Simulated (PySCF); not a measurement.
Vertical excitations of a molecule C3H5BFNO from TDDFT-M06-2X/def2-SVPD run with PySCF, as energy in eV (oscillator strength): 3.35 (0.003), 4.54 (0.001), 5.73 (0.018), 6.05 (0.004), 6.97 (0.135), 7.04 (0.309), 7.40 (0.016), 7.72 (0.009), 7.92 (0.005), 8.27 (0.030). Lowest triplet (TDA): 2.89 eV. The structure is a stationary point at B3LYP-D3(BJ)/def2-SVP. One conformer was computed; it need not be the lowest.

### Question
Which structure fits?
(A) CN1B(O)C=C1F
(B) CB(F)/C=N/C=O
(C) COC1=NB(F)C1
(D) CN1C=COB1F

### Answer
B, CB(F)/C=N/C=O
